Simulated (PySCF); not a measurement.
## From computed data to an observable: dipole moment from atomic charges

Al(H)3(PH3) (AlH6P), SMILES P.[AlH3] (of its parts, which are bonded in the computed structure), neutral, multiplicity 1. Atoms are numbered in the order given.

```xyz
8

Al     0.0000     0.0000     1.3769
H      1.3824    -0.7981     1.5593
H      0.0000     1.5962     1.5593
H     -1.3824    -0.7981     1.5593
P      0.0000     0.0000    -1.1379
H      1.0714     0.6186    -1.8363
H     -1.0714     0.6186    -1.8363
H      0.0000    -1.2371    -1.8363
```
Charge 0, spin multiplicity 1.

The structure is a stationary point at PBE-D3(BJ)/def2-TZVP.

Charges (e) from HF/def2-TZVPD (PySCF):

```csv
atom,ESP fit,IAO
Al1,0.721,0.479
H2,-0.321,-0.267
H3,-0.320,-0.267
H4,-0.321,-0.267
P5,0.065,0.411
H6,0.060,-0.030
H7,0.060,-0.030
H8,0.057,-0.030
```

The dipole moment of the full density is 4.28 D.

What dipole moment does each set of point charges give, and which comes closer to that of the density?


μ = Σ q r, and 1 e Å = 4.8032 D.
ESP fit: Σ q r = (0.000, 0.005, -0.906) e Å, |μ| = 4.35 D.
IAO: Σ q r = (0.000, 0.000, -0.892) e Å, |μ| = 4.28 D.
IAO comes closer in size. That doesn't make its charges the better ones: they leave out the atoms' own dipoles (lone pairs, polarised bonds), so such a close match rests on a cancellation in this molecule. Fits to the potential absorb those dipoles in part, but needn't match the total dipole exactly.
